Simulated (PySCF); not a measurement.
# How methods differ on the ionisation energy of Pu⁵⁹⁺

Pu⁵⁹⁺ [Ar] 3d10 4s2 4p5 [4p1/2^2 4p3/2^3, M_J = 3/2] → Pu⁶⁰⁺ [Ar] 3d10 4s2 4p4 [4p1/2^2 4p3/2^2, M_J = 2], as a difference of total energies. All numbers are calculated (PySCF 2.14, the two-component X2C-1e Hamiltonian, in an even-tempered Gaussian basis (16 s from 10 bohr⁻², ratio 2.8; 14 p from 13 bohr⁻², ratio 2.8; 8 d from 24 bohr⁻², ratio 2.8; 4 f from 58 bohr⁻², ratio 3)). Correlated levels: [Ne] frozen; the 78 highest virtual spinors dropped. "Screened" scales the spin-orbit matrix elements by Boettger's factors to mimic the two-electron term; Breit and QED terms are absent.

```csv
method,ionisation energy (eV)
GHF (spin-free),3991.1
GMP2 (spin-free),3992.5
GHF (screened spin-orbit),3900.8
GMP2 (screened spin-orbit),3902.1
```

Breit and QED terms and the two-electron picture change are absent.

The spin-free rows relax to the high-spin LS determinant and lack the spin-orbit shift.

The labels give the starting determinants; with spin-orbit coupling the two ends relaxed to ⟨J²⟩ = 3.75, ⟨L²⟩ = 2.21, ⟨S²⟩ = 0.96 and ⟨J²⟩ = 6.00, ⟨L²⟩ = 3.46, ⟨S²⟩ = 1.53.

For comparison: 3911 ± 7 eV (theoretical estimate listed by NIST; NIST Atomic Spectra Database, ionization energies).
